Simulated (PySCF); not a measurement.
A species of formula C7H14OS has this rotational fingerprint, computed with PBE0/pcSseg-1 in PySCF (dipole) on a GFN2-xTB geometry, gas phase:

| Property | Result |
| --- | --- |
| Rotational constants | A = 2456, B = 724.7, C = 642.4 MHz |
| Dipole components | \|μa\| = 1.97 D, \|μb\| = 1.66 D, \|μc\| = 0.07 D |
| Inertial defect | -116.39 u·Å² |
| κ | -0.91 |

**Question.** Which candidate fits, each taken in the one conformer that was computed?
A. `[CH3:1][C@@H:2]1[CH2:3][CH2:4][CH2:5][S@@:6](=[O:7])[CH2:8][CH2:9]1` with C1–C2–C3–C4 138°, C2–C3–C4–C5 53°, C3–C4–C5–S6 38°, C4–C5–S6–O7 162°
B. `[CH2:1]=[CH:2][CH2:3][C@@H:4]([CH2:5][CH3:6])[S@@:7]([CH3:8])=[O:9]` with C1–C2–C3–C4 -129°, C2–C3–C4–C5 -77°, C3–C4–C5–C6 -79°, C3–C4–S7–C8 80°
C. `[CH3:1][C@@H:2]([CH:3]1[CH2:4][CH2:5][CH2:6]1)[S@@:7]([CH3:8])=[O:9]` with C1–C2–C3–C4 -52°, C1–C2–S7–C8 162°, C2–C3–C4–C5 -137°, C3–C4–C5–C6 15°, C4–C5–C6–C3 -15°, C2–C3–C6–C5 136°
D. `[CH2:1]=[CH:2][C@@H:3]([CH3:4])[CH2:5][CH2:6][S@:7]([CH3:8])=[O:9]` with C1–C2–C3–C4 125°, C2–C3–C5–C6 61°, C3–C5–C6–S7 62°, C5–C6–S7–C8 169°
E. `[CH3:1][C:2](=[S:3])[O:4][CH2:5][C:6]([CH3:7])([CH3:8])[CH3:9]` with C1–C2–O4–C5 179°, C2–O4–C5–C6 180°

**Answer.** E. It is CC(=S)OCC(C)(C)C, a near-prolate asymmetric top. The candidates at the same level (rigid rotor, commonest isotopes):

```tsv
SMILES	A (MHz)	B (MHz)	C (MHz)	μa (D)	μb (D)	μc (D)	Δ (u·Å²)	point group	rotor
C=CC[C@@H](CC)[S@@](C)=O	1341	1258	782.4	1.33	2.48	2.15	-132.89	C1	asymmetric top
C=C[C@@H](C)CC[S@](C)=O	2168	828.5	704.8	0.80	2.71	1.86	-125.99	C1	asymmetric top
C[C@@H]1CCC[S@@](=O)CC1	2460	1013	790.9	4.33	0.69	0.39	-65.48	C1	asymmetric top
CC(=S)OCC(C)(C)C	2456	724.7	642.4	1.97	1.66	0.07	-116.39	–	near-prolate asymmetric top
C[C@@H](C1CCC1)[S@@](C)=O	2158	971.9	805.0	1.35	0.18	3.22	-126.34	C1	asymmetric top
```

`C[C@@H]1CCC[S@@](=O)CC1` has B 40 % too high; `C[C@@H](C1CCC1)[S@@](C)=O` has B 34 % too high; `C=C[C@@H](C)CC[S@](C)=O` has B 14 % too high; `C=CC[C@@H](CC)[S@@](C)=O` has B 74 % too high. No structure here is proved a minimum.

Time and hardware: 5 timed runs behind this (PBE0/pcSseg-1 NMR shielding; inputs of 23 atoms) needed 46 s to 2.2 min of wall time each (median 81 s), on one thread of Intel Xeon at 2.5 GHz or Intel Xeon at 2.7 GHz (where recorded). Some hosts were shared with other jobs, which can slow a run.
